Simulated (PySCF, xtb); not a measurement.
Ga(Cl)3(SH2) (Cl3GaH2S), SMILES S.[Cl][Ga]([Cl])[Cl] (of its parts, which are bonded in the computed structure), neutral, multiplicity 1.

GFN2-xTB run with xtb at its own geometry gives an orbital gap of 4.96 eV and a dipole moment of 3.08 D.

Geometry: ωB97X-D3(BJ)/def2-SVP. The geometry has at least one imaginary mode, so it is a saddle point at that level. The structure was generated by enumeration; whether it is a known compound was not checked.

Question: What does PBE/def2-TZVP in PySCF give? (Estimate from the structure and the level; the computed values follow.)

Answer: gap 5.31 eV (levels -7.38 and -2.07 eV), dipole 4.55 D.
